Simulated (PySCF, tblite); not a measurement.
Isomers of C2H10SSi2. Calculated harmonic vibrations of the isolated species, GFN2-xTB (tblite), most abundant isotopes, no scaling. Errors from tens to a few hundred cm⁻¹ against measured bands are possible. Modes of hydrogen on silicon and sulfur can be 10 to 20 % off. One conformer each.

Electronic energies: PBE0/pcSseg-1 single points on the GFN2-xTB geometries (PySCF, gas phase).

```tsv
SMILES	electronic energy, lowest = 0 (kcal/mol)
C[SiH2]SC[SiH3]	16.0
C[SiH2][Si@H](C)S	0.0
[SiH3]CC[SiH2]S	15.3
[SiH3]C([SiH3])CS	39.7
```

Question: How do GFN2-xTB zero-point energies change the relative energies?

Answer: 
```
           SMILES  ZPE (kcal/mol)  of it from modes above 1550 cm⁻¹  electronic (kcal/mol)  with ZPE, lowest = 0 (kcal/mol)  lowest mode (cm⁻¹)  rings
C[SiH2][Si@H](C)S            67.0                              39.0                    0.0                              0.0                  22      0
  [SiH3]CC[SiH2]S            65.3                              36.8                   15.3                             13.5                  42      0
  C[SiH2]SC[SiH3]            66.2                              37.8                   16.0                             15.1                  28      0
[SiH3]C([SiH3])CS            63.5                              35.6                   39.7                             36.2                  55      0
```

The zero-point energies span 3.5 kcal/mol, from `[SiH3]C([SiH3])CS` to `C[SiH2][Si@H](C)S`. The order is unchanged.

Question: And how do the electronic energies of GFN2-xTB itself compare?

Answer: `C[SiH2][Si@H](C)S` 8.4; `[SiH3]CC[SiH2]S` 0.0; `C[SiH2]SC[SiH3]` 2.8; `[SiH3]C([SiH3])CS` 18.9 kcal/mol, lowest = 0. Against the energies above, taken from the same isomer `C[SiH2][Si@H](C)S`, the largest difference is 29.2 kcal/mol.

Question: What do entropy and thermal enthalpy add at 298.15 K and 1 bar (rigid rotor, harmonic oscillator, one conformer each)?

Answer: 
```csv
SMILES,point group,symmetry number,S (cal/(mol K)),H − H(0) (kcal/mol),ZPE + H − H(0) − TS (kcal/mol)
[SiH3]CC[SiH2]S,C1,1,97.9,6.71,42.8
C[SiH2]SC[SiH3],C1,1,99.4,6.84,43.4
[SiH3]C([SiH3])CS,C1,1,94.6,6.55,41.8
```

Not tabulated: `C[SiH2][Si@H](C)S` (lowest mode only 22 cm⁻¹).

Wall time of the runs with 15 atoms in the input: PBE0/pcSseg-1 NMR shielding in PySCF (4 runs), 37 to 47 s each. They ran on one thread of Arm Neoverse N1. The times give a sense of scale. The hosts were shared, so the times are rough.
